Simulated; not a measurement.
Reactions of C₂H₇GaS (`[CH3][GaH][CH2]S`).

Gas-phase electronic energies from the program, PBE0-D4/def2-TZVP geometries. CCSD(T)/CBS adds triple-zeta CCSD(T) − MP2 to the extrapolated MP2 energy (def2 sets, frozen cores). This one scheme is used for every species. DFT in def2-TZVPP. Elements past krypton have def2 core potentials. For Cd, Ga, Ge outer-core shells are correlated without core-valence functions, which leaves a few kJ/mol of doubt a bond. Scalar relativity is left out up to krypton. Each species was taken in one conformer, which may not be the lowest. Close contacts that the SMILES don't draw, and that count in the energies: S···Ga 2.67 Å in `[CH3][GaH][CH2]S`; S···Ga 2.77 Å in `[F][GaH][CH2]S`; O···Ga 2.20 Å in `[CH3][GaH][O]CO`.

| reaction | CCSD(T)/CBS(def2) (kJ/mol) |
| --- | --- |
| `[CH3][GaH][CH2]S` + H₂O → `[CH3][GaH][CH2]O` + H₂S | 78 |
| `[CH3][GaH][CH2]S` + `[CH3][GeH2][F]` → `[CH3][GaH][F]` + `[CH3][GeH2][CH2]S` | -28 |
| `[CH3][GaH][CH2]S` + `[NH2][Cd][F]` → `[F][GaH][CH2]S` + `[CH3][Cd][NH2]` | ? |
| `[CH3][GaH][CH2]S` + `OCO` → `[CH3][GaH][O]CO` + CH₃SH | -77 |
| `[CH3][GaH][CH2]S` + `[SiH3]CS` → `[SiH3]CSCS` + `[CH3][GaH2]` | 52 |
| `[CH3][GaH][CH2]S` + `C#CSS` → `[CH3][GaH][S]S` + `C#CCS` | -106 |
| `[CH3][GaH][CH2]S` + `O=C=N[SiH2]F` → `[CH3][GaH][N]=C=O` + `F[SiH2]CS` | 3 |
| `[CH3][GaH][CH2]S` + `C=NC(=C)C` → `C=[N][GaH][CH3]` + `C=C(C)CS` | ? |

Task: Fill in the missing values. (Estimate.)

Result: the program gave: `[CH3][GaH][CH2]S` + `[NH2][Cd][F]` → `[F][GaH][CH2]S` + `[CH3][Cd][NH2]`: -42.1 kJ/mol; `[CH3][GaH][CH2]S` + `C=NC(=C)C` → `C=[N][GaH][CH3]` + `C=C(C)CS`: -32.4 kJ/mol.

Largest T1 diagnostic: 0.016, for `[NH2][Cd][F]`.

Wall-clock times of runs on species here (3 to 13 atoms): PBE0-D4/def2-TZVPP single point (25 runs), 0.2 to 5 s each; PBE0-D4/def2-TZVP vibrational analysis (19 runs), 0.8 s to 3.7 min each. They ran on 2 to 4 threads of various AMD EPYC, Arm Neoverse and Intel Xeon processors (where recorded). Some hosts were shared, and the program was a development build.
